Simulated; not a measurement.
Reaction (formal exchange of groups at the Al–C bond): `[BH2][Al]([CH3])[NH2]` + `C=CCl` → `[BH2][Al]([NH2])[C](=C)Cl` + CH₄

Computed with an electronic-structure code on PBE0-D4/def2-TZVP structures; ΔE is electronic, products minus reactants. CCSD(T)/CBS adds triple-zeta CCSD(T) − MP2 to the extrapolated MP2 energy (def2 sets, frozen cores). This one scheme is used for every species. Functionals use def2-TZVPP. Each species was taken in one conformer, which may not be the lowest.

`[BH2][Al]([CH3])[NH2]`:

Z-matrix (Å, degrees):
```
C
Al 1 1.959
H 1 1.094 2 112.2
H 1 1.095 2 111.3 3 120.6
H 1 1.095 2 111.4 3 -120.7
N 2 1.777 1 117.7 3 -0.2
B 2 2.131 1 123.4 3 179.7
H 6 1.008 2 124.4 1 0.0
H 6 1.007 2 125.8 1 180.0
H 7 1.201 2 123.2 1 89.2
H 7 1.201 2 123.2 1 -89.1
```

`C=CCl`:

```xyz
6

C     0.330   -0.062    0.657
C    -0.389    0.067   -0.442
Cl    0.279    0.001   -2.026
H     1.401   -0.220    0.630
H    -0.159   -0.010    1.623
H    -1.460    0.225   -0.442
```

`[BH2][Al]([NH2])[C](=C)Cl`:

Cartesian coordinates in Å:
```
B -2.099 -0.447 0.746
Al -0.248 0.504 0.303
N 0.137 2.166 0.754
C 1.172 -0.445 -0.663
C 1.082 -1.690 -1.123
Cl 2.668 0.430 -0.935
H -3.012 -0.483 -0.030
H -2.309 -1.005 1.787
H 1.018 2.603 0.530
H -0.456 2.808 1.254
H 0.165 -2.251 -0.967
H 1.883 -2.192 -1.657
```

CH₄:

Cartesian coordinates in Å:
```
C 0.000 0.000 0.000
H 0.328 0.996 0.297
H 0.390 -0.230 -0.991
H -1.089 -0.032 -0.022
H 0.371 -0.733 0.716
```

(1) Is it downhill or uphill in electronic energy at CCSD(T)/CBS, and by how much? (Best estimate.)

(2) What do these levels give: LDA (SPW92), BLYP-D4, PBE0-D4, ωB97M-V, PBE-QIDH, PBE, revPBE, r2SCAN, PBE0, HF/def2-SVP, SCS-MP2/def2-QZVPP, CCSD/CBS(def2)? (Best estimate.)

Largest T1 diagnostic among the species: 0.012.

Results:

(1) Computed: Downhill: ΔE = -0.29 eV.

(2) Computed: LDA (SPW92) -0.23, BLYP-D4 -0.33, PBE0-D4 -0.26, ωB97M-V -0.26, PBE-QIDH -0.26, PBE -0.23, revPBE -0.22, r2SCAN -0.27, PBE0 -0.22, HF/def2-SVP -0.30, SCS-MP2/def2-QZVPP -0.30, CCSD/CBS(def2) -0.27 eV.

The D4 term adds −0.08 eV with B3LYP and −0.04 eV with PBE0; it sums over pairs of atoms, weighted by their polarisabilities, and B3LYP, whose exchange is more repulsive, gets the larger term. Leaving LDA and LC-ωPBE aside and taking each functional with its dispersion term where it has one, the values spread over 0.07 eV, from BLYP-D4 to PBE-QIDH.

B3LYP here is the variant with VWN-RPA as its local correlation; programs differ in this.

Wall-clock times of runs on species here (5 to 12 atoms): BLYP-D4/def2-TZVPP single point (4 runs), 0.25 to 3.7 s each; CCSD(T)/def2-SVP single point (4 runs), 0.2 to 5.5 s each; B97M-V/def2-TZVPP single point (4 runs), 1 to 8.5 s each; CCSD(T)/def2-QZVPP single point (2 runs), 4.8 to 41 s each; PBE0-D4/def2-TZVP relaxation (4 runs), 0.85 s to 4.1 min each; CCSD(T)/def2-TZVPP single point (4 runs), 0.55 s to 4.8 min each. They ran on 2 to 4 threads of various Arm Neoverse and Intel Xeon processors (where recorded). Some hosts were shared with other jobs. The program was a development build.
